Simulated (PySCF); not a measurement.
## How methods differ on the excitation energy of U⁺

U⁺ [Rn] 5f3 7s2 (high-spin determinant) → U⁺ [Rn] 5f4 7s1 (high-spin determinant), as a difference of total energies. All numbers are calculated (PySCF 2.14, scalar relativity by spin-free X2C-1e, in cc-pVDZ-X2C (9s8p6d4f1g, 100 functions)). Correlated levels: valence: [Xe] 4f14 5d10 frozen; valence and next inner shell: [Kr] 4d10 4f14 frozen. The calculations carry no spin-orbit coupling.

```tsv
method	excitation energy (eV)
UHF	1.134
LDA	-0.318
PBE	-0.398
r2SCAN	-0.620
MP2 (valence)	0.772
SCS-MP2 (valence)	1.262
MP2 (valence and next inner shell)	0.784
SCS-MP2 (valence and next inner shell)	1.251
```

Task: How much does correlation contribute at MP2 (valence and next inner shell)?

Result: 0.784 − (1.134) = -0.350 eV, measured against UHF.

A first-order spin-orbit estimate (lowest level to lowest level, LS coupling) adds 0.088 eV.

One determinant can mix LS terms or lose the atom's symmetry, so its energy needn't be that of a pure term.
